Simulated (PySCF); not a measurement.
**A survey of ²⁹Si NMR shifts**

Non-relativistic, in vacuum, one averaged value for each set of equivalent atoms, one computed conformer. σ from GIAO-PBE0/pcSseg-1; GFN2-xTB geometry; PySCF.

Shieldings were converted by a linear fit to measured shifts: ²⁹Si (scatter 8.9 ppm rms, 25.8 ppm with the 6 outliers that the fit left out vs TMS, solution or neat liquid). A few per cent of atoms miss by over 2 rms, more outside the fitted compound classes.

(1) Give the ²⁹Si shifts of `C#C[SiH2]O[Si@@H](C)NC`, `O=C[C@@]1([SiH3])C[C@H]1N[SiH3]`, `FC(F)(F)[SiH2]OCC[SiH3]`, `FC(F)(F)O[C@@H]([SiH3])C[SiH3]`, `FCC(F)(F)OC([SiH3])[SiH3]`, `C=C([SiH2]/N=C\C)C1CC1`, `C=C(C)/C=N\[SiH2]C(=C)C`.

(2) Order these by ²⁹Si shift, lowest first.
A. C/N=C\C/C(C)=C1/C[SiH2]1
B. C=C1COC[SiH2]1
C. C#CCC1=C[SiH2]C=C(Cl)C1

## Answers

(1) 
```json
{"compound": "[CH:1]#[C:2][SiH2:3][O:4][Si@@H:5]([CH3:6])[NH:7][CH3:8]", "environment": "Si5: silicon bonded to C, N, O, H", "δ (ppm)": "-25.4"}
{"compound": "[CH:1]#[C:2][SiH2:3][O:4][Si@@H:5]([CH3:6])[NH:7][CH3:8]", "environment": "Si3: silicon bonded to C, O, 2 H", "δ (ppm)": "-55.2"}
{"compound": "[O:1]=[CH:2][C@@:3]1([SiH3:4])[CH2:5][C@H:6]1[NH:7][SiH3:8]", "environment": "Si8: silicon bonded to N, 3 H", "δ (ppm)": "-51.4"}
{"compound": "[O:1]=[CH:2][C@@:3]1([SiH3:4])[CH2:5][C@H:6]1[NH:7][SiH3:8]", "environment": "Si4: silicon bonded to C, 3 H", "δ (ppm)": "-60.8"}
{"compound": "[F:1][C:2]([F:3])([F:4])[SiH2:5][O:6][CH2:7][CH2:8][SiH3:9]", "environment": "Si5: silicon bonded to C, O, 2 H", "δ (ppm)": "-42.0"}
{"compound": "[F:1][C:2]([F:3])([F:4])[SiH2:5][O:6][CH2:7][CH2:8][SiH3:9]", "environment": "Si9: silicon bonded to C, 3 H", "δ (ppm)": "-71.1"}
{"compound": "[F:1][C:2]([F:3])([F:4])[O:5][C@@H:6]([SiH3:7])[CH2:8][SiH3:9]", "environment": "Si7: silicon bonded to C, 3 H", "δ (ppm)": "-57.9"}
{"compound": "[F:1][C:2]([F:3])([F:4])[O:5][C@@H:6]([SiH3:7])[CH2:8][SiH3:9]", "environment": "Si9: silicon bonded to C, 3 H", "δ (ppm)": "-66.8"}
{"compound": "FCC(F)(F)OC([SiH3])[SiH3]", "environment": "silicon bonded to C, 3 H (×2)", "δ (ppm)": "-62.9"}
{"compound": "C=C([SiH2]/N=C\\C)C1CC1", "environment": "silicon bonded to C, N, 2 H", "δ (ppm)": "-60.1"}
{"compound": "C=C(C)/C=N\\[SiH2]C(=C)C", "environment": "silicon bonded to C, N, 2 H", "δ (ppm)": "-50.3"}
```

(2) A (-125.9 ppm, silicon bonded to 2 C, 2 H, in a 3-membered ring), C (-60.8 ppm, silicon bonded to 2 C, 2 H, in a 6-membered ring), B (-48.9 ppm, silicon bonded to 2 C, 2 H, in a 5-membered ring).

Time and hardware: 10 timed runs behind this (PBE0/pcSseg-1 NMR shielding; inputs of 14 to 22 atoms) took 33 s to 2.4 min of wall time each (median 65 s), on one thread of various Arm Neoverse and Intel Xeon processors. The hosts were shared with other jobs, which can slow a run.
